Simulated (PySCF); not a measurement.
**From orbital energies to the Hartree-Fock energy**

System: ethylene (C2H4), singlet, at a GFN2-xTB geometry. Level: HF/6-31G in PySCF. Sums are taken with unrounded values, so a last digit can differ.

Occupied orbital energies (Eh, each doubly occupied): -11.22894, -11.22714, -1.03988, -0.79003, -0.64310, -0.58930, -0.49724, -0.37611. One-electron energy -170.55830 Eh, nuclear repulsion 33.66651 Eh.

Question: Work out the total energy, and say why twice the sum of orbital energies isn't the electronic energy.

Answer: Twice the sum of the occupied levels is -52.78348 Eh. It holds the one-electron energy once and the electron-electron energy twice, since each pair is counted from both sides: 2Σε = E1 + 2 E2. So E2 = (-52.78348 - (-170.55830))/2 = 58.88741 Eh, and E = E1 + E2 + E_nuc = -78.00437 Eh. PySCF's converged energy is -78.00437 Eh.
